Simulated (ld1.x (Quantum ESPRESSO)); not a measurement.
## neptunium, PAW: configuration errors across variants

* Element: Np (Z = 93)
* Generator: ld1.x (Quantum ESPRESSO) 7.5
* Type: PAW
* Functional: PBE
* Relativity: scalar-relativistic
* Frozen core: [Xe] 4f14
* Valence charge: 25
* Reference configuration: 5d10 5f5 6s2 6p6 6d0 7s2 7p0
* Partial waves: 6s (bound): rcut 1.85, rcutus 2.10 bohr; 7s (bound): rcut 1.85, rcutus 2.10 bohr; 6p (bound): rcut 3.00, rcutus 3.40 bohr; 7p (bound, empty): rcut 3.00, rcutus 3.40 bohr; 5d (bound): rcut 1.15, rcutus 1.25 bohr; 6d (bound, empty): rcut 1.15, rcutus 1.25 bohr; 5f (bound): rcut 0.95, rcutus 1.35 bohr; 5f channel at 1.5 Ry: rcut 0.95, rcutus 1.35 bohr
* Local potential: all-electron potential smoothed inside 1.20 bohr (lloc = -2)
* Core correction: Bessel-smoothed model core inside 1.15 bohr
* Augmentation charge: PSQ, radius 0.85 bohr

All-electron excitation energies from the reference (eV): (1) 5d10 5f4 6s2 6p6 6d1 7s2 7p0 0.978; (2) 5d10 5f4 6s2 6p6 6d1 7s1 7p0 7.794; (3) 5d10 5f4 6s2 6p6 6d1 7s0 7p0 20.049.

The overlap operator is not positive definite (basis up to 400 Ry) in “base”, “waves 6s (bound): rcut 1.70, rcutus 1.80 bohr; 7s (bound): rcut 1.70, rcutus 1.80 bohr”, “wave 5f channel at 1.5 Ry: rcut 0.95, rcutus 1.35 bohr becomes 5f channel at 0.61 Ry: rcut 0.95, rcutus 1.35 bohr”. Such files are unfit for use, however small their errors in these radial tests.

3 further variants failed, have other tests or too few solved ones, and are left out.

A true bound ghost makes a file unfit for plane-wave use even where its test errors are small: the radial tests pick states by their node count and pass the ghost by.

Errors AE − PS in meV (a dash: test not solved or not reliable):

```csv
change,(1),(2),(3),bound ghosts
base,-165,-183,-259,"s (p not tested, overlap not positive)"
"waves 6s (bound): rcut 1.70, rcutus 1.80 bohr; 7s (bound): rcut 1.70, rcutus 1.80 bohr",-171,-189,-263,"s (p not tested, overlap not positive)"
"wave 5f channel at 1.5 Ry: rcut 0.95, rcutus 1.35 bohr becomes 5f channel at 0.61 Ry: rcut 0.95, rcutus 1.35 bohr",-165,-183,-259,"s (p not tested, overlap not positive)"
```

(1) Give the same row for: waves 5f (bound): rcut 0.78, rcutus 0.82 bohr; 5f channel at 1.5 Ry: rcut 0.78, rcutus 0.82 bohr.

Answers

(1) -166, -184, -259; bound ghosts: s (p not tested, overlap not positive). Its overlap operator is not positive definite in a basis up to 400 Ry (lowest eigenvalue p -0.66), so the file is unfit for use: the generalised eigenproblem breaks down once the basis is large enough, and its test numbers describe a broken file.

Timing: 4 timed runs behind this took 3.5 s of wall time each, on one thread (processor not recorded).
